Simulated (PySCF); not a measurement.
Computational details: PBE0/pcSseg-1 with gauge-including orbitals, geometry: GFN2-xTB, in PySCF 2.14.0 with density-fitted response routines (no relativistic terms, one conformer, no solvent model, averaged over atoms made equivalent by symmetry, fast rotation or ring inversion).

Referencing at the same level of theory: ¹H (σref 31.72), ¹³C (σref 186.93) vs TMS. Shifts are as computed. Against solution values, carbons near 30 ppm lie about +3 ppm off and those near 130 ppm about +5 ppm. Of 1309 compounds with measured shifts, 239 miss one by over three times the rms of a fit or turn the order of signals round; such compounds aren't used in these exercises. OH and NH positions are gas-phase values without hydrogen bonding to other molecules.

Problem. Order these molecules by the shift of their most deshielded carbon, lowest δ first.
A. CC(=O)[SiH2][Si]([SiH3])([SiH3])Cl
B. C#C[SiH2][SiH2]C#CCF
C. C#C/C(=C/F)CF
D. CO/C(C#N)=C/[Si@@H](C)N

Solution. B (112.2 ppm, alkyne carbon), D (148.3 ppm, alkene carbon bearing oxygen), C (168.7 ppm, alkene CH), A (258.5 ppm, carbonyl carbon).

Problem. Order these molecules by the shift of their most shielded carbon-bound hydrogen, lowest δ first.
A. CC(=O)[SiH2][Si]([SiH3])([SiH3])Cl
B. C/C(F)=C1C=C\1F
C. CO/C(C#N)=C/[Si@@H](C)N

Solution. C (0.17 ppm, hydrogen on a methyl carbon bonded to Si), B (2.12 ppm, hydrogen on an allylic methyl carbon), A (2.50 ppm, hydrogen on a methyl carbon α to a carbonyl).

Problem. How many ¹³C and ¹H signals does each give (equivalence by symmetry and fast rotation, but not about amide C–N or C=N bonds)? `C#C[SiH2][SiH2]C#CCF`, `C#C/C(=C/F)CF`, `CC(=O)[SiH2][Si]([SiH3])([SiH3])Cl`, `C/C(F)=C1C=C\1F`, `CO/C(C#N)=C/[Si@@H](C)N`

Solution. C#C[SiH2][SiH2]C#CCF: 5 C, 4 H; C#C/C(=C/F)CF: 5 C, 3 H; CC(=O)[SiH2][Si]([SiH3])([SiH3])Cl: 2 C, 3 H; C/C(F)=C1C=C\1F: 5 C, 2 H; CO/C(C#N)=C/[Si@@H](C)N: 5 C, 5 H.

Run times: 5 timed runs behind this (PBE0/pcSseg-1 NMR shielding; inputs of 11 to 19 atoms) took 23 to 73 s of wall time each (median 49 s), on one thread of Arm Neoverse N1 or Arm Neoverse V1. The hosts were shared with other jobs, which can slow a run.
